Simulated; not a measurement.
Reactions of C$_{3}$H$_{4}$FN, SMILES `FC1C=NC1`.

Calculated with an electronic-structure code (gas phase, PBE0-D4/def2-TZVP geometries, no zero-point term in ΔE). CCSD(T)/CBS adds triple-zeta CCSD(T) − MP2 to the extrapolated MP2 energy (def2 sets, frozen cores). This one scheme is used for every species, atoms too. Functionals use def2-TZVPP. Open shells (•) are unrestricted, without spin–orbit coupling. Spin–orbit coupling would lower the free atoms: a little for C, F. Each species was taken in one conformer, which may not be the lowest.

| reaction | PBE-D4 (kcal/mol) | CCSD/CBS(def2) (kcal/mol) |
| --- | --- | --- |
| `FC1C=NC1` → `NC1(F)C=C1` | 12.0 | 13.6 |
| `FC1C=NC1` → `CC(F)=C=N` | -4.2 | 1.0 |
| `FC1C=NC1` → `C=C=C(N)F` | 0.1 | 4.4 |
| `FC1C=NC1` → 3 C• + F• + 4 H• + N• | 922.3 | 864.3 |
| `FC1C=NC1` → `CC1(F)C=N1` | 1.6 | 3.0 |
| `FC1C=NC1` → `C=CC(=N)F` | -25.6 | -24.4 |
| `FC1C=NC1` → `NC1=C(F)C1` | 20.8 | 27.6 |
| `FC1C=NC1` + H₂ → `C1=NCC1` + H–F | -22.2 | -25.9 |
| `FC1C=NC1` → `N=C=CCF` | -7.0 | -3.6 |
| `FC1C=NC1` + `F[SiH3]` → `F[SiH2]C1C=NC1` + H–F | -20.1 | -21.2 |

Question: Give the CCSD(T)/CBS values in the same order. (Best estimate.)

Answer: Computed: 13.7, 0.7, 4.2, 882.2, 2.8, -24.8, 27.5, -25.3, -3.6, -22.0 kcal/mol.

Largest T1 diagnostic: 0.013, for `CC(F)=C=N`.

Wall-clock times of runs on species here (2 to 12 atoms): PBE-D4/def2-TZVPP single point (13 runs), 0.1 to 3.4 s each on 2 to 4 threads; PBE0-D4/def2-TZVP vibrational analysis (12 runs), 0.15 s to 2.5 min each on 2 threads. They ran on various AMD EPYC, Arm Neoverse and Intel Xeon processors (where recorded). Some hosts were shared, and the program was a development build.
